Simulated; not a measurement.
The molybdenum ion Mo4+, configuration [Kr] 4d2.

Calculated with a radial shooting solver on a logarithmic mesh with Libxc functionals: scalar-relativistic Kohn-Sham, r2SCAN, spin-polarised, spherical densities, finite nucleus; open shells are filled with parallel spins first (spin-orbit coupling, left out, can overturn this in heavy ions); meta-GGA in the generalised Kohn-Sham scheme; Fermi nuclear charge, rms radius 4.4091 fm.

Energy parts (hartree):
| part | energy |
|---|---|
| total | -4045.95835 |
| kinetic | 4172.01374 |
| electron-nucleus | -9682.94643 |
| Hartree | 1587.49316 |
| exchange-correlation | -122.51883 |

Orbitals (lengths in bohr, moments of r in powers of bohr; r(max) is where P^2 peaks; r(90%) holds 90 % of the orbital's charge):
1s up: occ. 1; eigenvalue (hartree) -731.8537; r(max) 0.02287; r(90%) 0.0630; <1/r> 43.54
1s down: occ. 1; eigenvalue (hartree) -731.8544; r(max) 0.02287; r(90%) 0.0630; <1/r> 43.54
2s up: occ. 1; eigenvalue (hartree) -105.3753; r(max) 0.1295; r(90%) 0.237; <1/r> 9.820
2s down: occ. 1; eigenvalue (hartree) -105.3592; r(max) 0.1295; r(90%) 0.237; <1/r> 9.821
2p up: occ. 3; eigenvalue (hartree) -94.29982; r(max) 0.1036; r(90%) 0.218; <1/r> 9.532
2p down: occ. 3; eigenvalue (hartree) -94.28828; r(max) 0.1036; r(90%) 0.218; <1/r> 9.533
3s up: occ. 1; eigenvalue (hartree) -19.62143; r(max) 0.3829; r(90%) 0.631; <1/r> 3.378
3s down: occ. 1; eigenvalue (hartree) -19.61631; r(max) 0.3830; r(90%) 0.632; <1/r> 3.376
3p up: occ. 3; eigenvalue (hartree) -15.95757; r(max) 0.3767; r(90%) 0.649; <1/r> 3.207
3p down: occ. 3; eigenvalue (hartree) -15.95076; r(max) 0.3768; r(90%) 0.649; <1/r> 3.206
3d up: occ. 5; eigenvalue (hartree) -10.01900; r(max) 0.3233; r(90%) 0.663; <1/r> 2.969
3d down: occ. 5; eigenvalue (hartree) -10.00579; r(max) 0.3234; r(90%) 0.662; <1/r> 2.969
4s up: occ. 1; eigenvalue (hartree) -4.19065; r(max) 0.9866; r(90%) 1.58; <1/r> 1.241
4s down: occ. 1; eigenvalue (hartree) -4.11597; r(max) 0.9816; r(90%) 1.58; <1/r> 1.249
4p up: occ. 3; eigenvalue (hartree) -3.18727; r(max) 1.061; r(90%) 1.76; <1/r> 1.116
4p down: occ. 3; eigenvalue (hartree) -3.10371; r(max) 1.056; r(90%) 1.75; <1/r> 1.125
4d up: occ. 2; eigenvalue (hartree) -1.72932; r(max) 1.274; r(90%) 2.29; <1/r> 0.8661
4d down: occ. 0; eigenvalue (hartree) -1.62524; r(max) 1.261; r(90%) 2.27; <1/r> 0.8784
4f up: occ. 0; eigenvalue (hartree) -0.64329; r(max) 2.599; r(90%) 4.66; <1/r> 0.4033
5s up: occ. 0; eigenvalue (hartree) -1.32141; r(max) 2.350; r(90%) 3.57; <1/r> 0.5262
5s down: occ. 0; eigenvalue (hartree) -1.21296; r(max) 2.376; r(90%) 3.71; <1/r> 0.5142
5p up: occ. 0; eigenvalue (hartree) -1.05662; r(max) 2.682; r(90%) 4.09; <1/r> 0.4567

The highest occupied level is 4d up at -47.057 eV. Summed over all electrons, <r^2> = 21.64 bohr^2, which gives a Langevin (diamagnetic) susceptibility term of -17.1 x 10^-6 cm^3/mol. Spin moment in Bohr magnetons: 2.

Time and hardware: the run behind this took 0.17 s (wall time) on one thread (processor not recorded).
